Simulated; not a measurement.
The numbers below are computed, except where a source is named.
Q: Species: Np59+. Configuration: [Ar] 3d10 4s2 4p4. Code: a radial shooting solver on a logarithmic mesh with Libxc functionals. Model: scalar-relativistic Kohn-Sham, PBEsol, spin-polarised, spherical densities, finite nucleus; open shells are filled with parallel spins first (spin-orbit coupling, left out, can overturn this in heavy ions); Fermi nuclear charge, rms radius 5.7436 fm. Some entries of the table are withheld. Estimate them.

| orbital | occ. | eigenvalue (eV) | <r^2> (bohr^2) |
|---|---|---|---|
| 1s up | 1 | -122466.6 | 0.0002542 |
| 1s down | 1 | -122463.5 | 0.0002541 |
| 2s up | 1 | -25791.66 | 0.003780 |
| 2s down | 1 | -25789.88 | 0.003780 |
| 2p up | 3 | -21961.79 | 0.003391 |
| 2p down | 3 | -21959.23 | 0.003391 |
| 3s up | 1 | -8955.445 | 0.02353 |
| 3s down | 1 | -8952.876 | 0.02352 |
| 3p up | 3 | -7883.119 | 0.02502 |
| 3p down | 3 | -7880.218 | 0.02501 |
| 3d up | 5 | -7002.530 | 0.02056 |
| 3d down | 5 | -6999.838 | 0.02054 |
| 4s up | 1 | -4334.108 | (1) |
| 4s down | 1 | -4322.077 | (2) |
| 4p up | 3 | -3933.499 | (3) |
| 4p down | 1 | -3921.395 | (4) |

A: 
(1) 4s up <r^2> (bohr^2): 0.09121
(2) 4s down <r^2> (bohr^2): 0.09120
(3) 4p up <r^2> (bohr^2): 0.1001
(4) 4p down <r^2> (bohr^2): 0.1002

Time and hardware: the calculation behind this took 0.16 s (wall time) on one thread (processor not recorded).
